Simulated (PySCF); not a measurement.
# How exact exchange moves a shielding

Molecule: SMILES [CH3][Ga-]([NH3+])([Cl])[Cl], CH6Cl2GaN.

Atoms are numbered as in `[CH3:1][Ga-:2]([NH3+:3])([Cl:4])[Cl:5]`; H(Xn) means a hydrogen on atom n.

GIAO shieldings (ppm, equivalent atoms averaged) in PySCF 2.14 on the PBE0-D3(BJ)/def2-SVP geometry, basis pcSseg-1, gas phase, non-relativistic:

```tsv
functional	exact exchange (%)	σ(C1)	σ(Ga2)	σ(N3)	σ(Cl4/Cl5)
BLYP	0	178.2	1332.5	209.1	906.2
BP86	0	182.3	1333.4	213.7	912.2
PBE	0	183.5	1340.5	214.2	916.0
PBE0	25	189.6	1413.1	220.5	955.4
mPW1PW91	25	188.3	1410.3	219.4	954.3
BHandHLYP	50	190.5	1474.2	221.4	979.8
HF	100	199.9	1603.9	230.3	1034.1
```

Problem. Fit each shielding as a line in the percentage of exact exchange.

Solution. σ(C1) = 182.3 + 0.18 x (rms 2.0 ppm); σ(Ga2) = 1338.6 + 2.69 x (rms 4.7 ppm); σ(N3) = 213.3 + 0.18 x (rms 2.1 ppm); σ(Cl4/Cl5) = 915.9 + 1.23 x (rms 6.2 ppm). The functionals also differ in their semilocal parts, which the line can't hold; Hartree–Fock has no correlation at all.

Problem. What does the line predict for B3LYP (20 %), and what does the run give?

Solution. σ(C1): 185.9 predicted, 183.7 computed; σ(Ga2): 1392.4 predicted, 1390.1 computed; σ(N3): 216.9 predicted, 214.7 computed; σ(Cl4/Cl5): 940.5 predicted, 939.2 computed ppm.

Time and hardware: 8 timed runs behind this (inputs of 11 atoms) took 6.9 to 18 s of wall time each (median 12 s), on one thread of AMD EPYC 7R43. Of these: HF/pcSseg-1 NMR shielding, 6.9 s; BHandHLYP/pcSseg-1 NMR shielding, 11 s; PBE/pcSseg-1 NMR shielding, 18 s; BP86/pcSseg-1 NMR shielding, 18 s. This isn't a like-for-like benchmark. The hosts were shared with other jobs, which can slow a run.
